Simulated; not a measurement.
Reactions of H5NO2Si, SMILES `N[SiH](O)O`.

Gas-phase electronic energies from the program, PBE0-D4/def2-TZVP geometries. CCSD(T)/CBS adds triple-zeta CCSD(T) − MP2 to the extrapolated MP2 energy (def2 sets, frozen cores). This one scheme is used for every species, atoms too. DFT in def2-TZVPP. B3LYP here is the variant with VWN-RPA as its local correlation; programs differ in this. No spin–orbit coupling; open shells (•) take unrestricted orbitals. Spin–orbit coupling would lower the free atoms: a little for F. Bonds to Ge are less sure, by a few kJ/mol each and by 10 to 20 or more in all where they break to atoms, as the def2 sets lack core-valence functions. Scalar relativity is left out up to krypton. Each species was taken in one conformer, which may not be the lowest.

```tsv
reaction	CCSD/CBS(def2) (kJ/mol)	B3LYP-D4 (kJ/mol)
`N[SiH](O)O` + `B[CH2][GeH2][NH2]` → `[NH2][GeH2][Si](N)(O)O` + `BC`	8	-3
`N[SiH](O)O` + `CC(C)CCl` → `N[SiH](O)Cl` + `CC(C)CO`	33	30
`N[SiH](O)O` + `F[C](F)F`• → `N[SiH]([O])O`• + `FC(F)F`	52	48
`N[SiH](O)O` + F• → `N[Si](O)O`• + H–F	-163	-166
```

Question: Give the CCSD(T)/CBS values in the same order. (An estimate is asked.)

Answer: Computed: 9, 33, 57, -171 kJ/mol.

Largest T1 diagnostic: 0.015, for `N[SiH]([O])O`•.

Wall times of runs on species here: PBE0-D4/def2-TZVP vibrational analysis (8 runs), 1.2 s to 5 min each. They ran on 2 to 4 threads of various AMD EPYC, Arm Neoverse and Intel Xeon processors (where recorded). Some shared hosts; development build.
